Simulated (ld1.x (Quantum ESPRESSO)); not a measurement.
## An odd input for ld1.x (Quantum ESPRESSO) 7.5 (zirconium)

Command:

```bash
ld1.x < Zr.in > Zr.out
```

Input:

```
&input
   title='Zr', zed=40., rel=2, dft='PBE', iswitch=3,
   config='[Kr] 4d2.5 5s1.5 5p0', rel_dist='average',
   nld=5, rlderiv=2.20, eminld=-6.0, emaxld=5.0, deld=0.02
 /
 &inputp
   pseudotype=2, tm=.true., lloc=0,
   nlcc=.true., rcore=1.15,
   file_pseudopw='Zr.UPF', file_wfcaegen='ae.wfc', file_wfcncgen='nc.wfc', file_beta='beta', file_chi='chi'
 /
3
4P  2  1   6.00   0.00  1.90  1.90  0.0
4D  3  2   2.50   0.00  2.00  2.00  0.0
4S  1  0   2.00   0.00  1.30  1.30  0.0
 &test
   configts(1)='4p6 4d2.5 5s1.5 5p0'
 /
```

This is an input that runs to its end, with one change: 4s left out of the test configuration. The unchanged file is no sound one. Note: ghost state, extra bound levels that the all-electron valence spectrum of the same l lacks: p3/2 at -8.9 eV. A true bound ghost makes a file unfit for plane-wave use. ld1.x takes every shell without a wave as core, so the model core holds the 5s electrons as well and exchange and correlation see them twice. This cancels in the reference configuration, but the file is broken for other ones, and its errors say nothing about a proper core correction.

Problem. How does the run end?

Solution. The program stops in the test that follows the generation: "run_pseudo: Errors in PS-KS equation".

```
     Computing logarithmic derivative in   2.20867

       Warning: n=2, l=1 expected 0 nodes, found 1
       Setting wfc to zero for this iteration
       (This warning will only be printed once per wavefunction)

 %%%%%%%%%%%%%%%%%%%%%%%%%%%%%%%%%%%%%%%%%%%%%%%%%%%%%%%%%%%%%%%%%%%%%%%%%%%%%%
     Error in routine run_pseudo (1):
     Errors in PS-KS equation
 %%%%%%%%%%%%%%%%%%%%%%%%%%%%%%%%%%%%%%%%%%%%%%%%%%%%%%%%%%%%%%%%%%%%%%%%%%%%%%

     stopping ...
```

Time and hardware: of two timed runs behind this (1 unconverged or failed), the shorter lasted 1.3 s of wall time and the longer 5 s, on one thread (processor not recorded).
